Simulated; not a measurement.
U57+, configuration [Ar] 3d10 4s2 4p5.

All-electron calculation, Dirac Kohn-Sham, LDA (Slater exchange, Perdew-Wang correlation), spin-unpolarised, spherical densities, finite nucleus; open shells fill j = l - 1/2 first; Fermi nuclear charge, rms radius 5.8571 fm. Program: a radial shooting solver on a logarithmic mesh with Libxc functionals.

Energy parts (Ry):
| part | energy |
|---|---|
| total | -50933.2364 |
| kinetic | 63354.9365 |
| electron-nucleus | -122643.8697 |
| Hartree | 9020.7946 |
| exchange-correlation | -665.0978 |

Orbitals (lengths in bohr, moments of r in powers of bohr; <r^-3> diverges for s and p1/2):
| orbital | occ. | eigenvalue (Ry) | <r^-3> |
|---|---|---|---|
| 1s1/2 | 2 | -8733.525 | - |
| 2s1/2 | 2 | -1825.007 | - |
| 2p1/2 | 2 | -1771.120 | - |
| 2p3/2 | 4 | -1489.529 | 35410 |
| 3s1/2 | 2 | -628.4636 | - |
| 3p1/2 | 2 | -604.3690 | - |
| 3p3/2 | 4 | -537.1238 | 9157 |
| 3d3/2 | 4 | -499.4946 | 1633 |
| 3d5/2 | 6 | -485.6396 | 1260 |
| 4s1/2 | 2 | -301.5035 | - |
| 4p1/2 | 2 | -290.7924 | - |
| 4p3/2 | 3 | -267.9171 | 3239 |

The highest occupied level is 4p3/2 at -3645.2 eV. The electron density at the nucleus is 6.116e+06 e/bohr^3. Summed over all electrons, <r^2> = 1.141 bohr^2, which gives a Langevin (diamagnetic) susceptibility term of -0.904 x 10^-6 cm^3/mol. The density falls to 0.001 e/bohr^3 at r = 0.79 bohr.

The run behind this needed 0.11 s of wall time on one thread (processor not recorded).
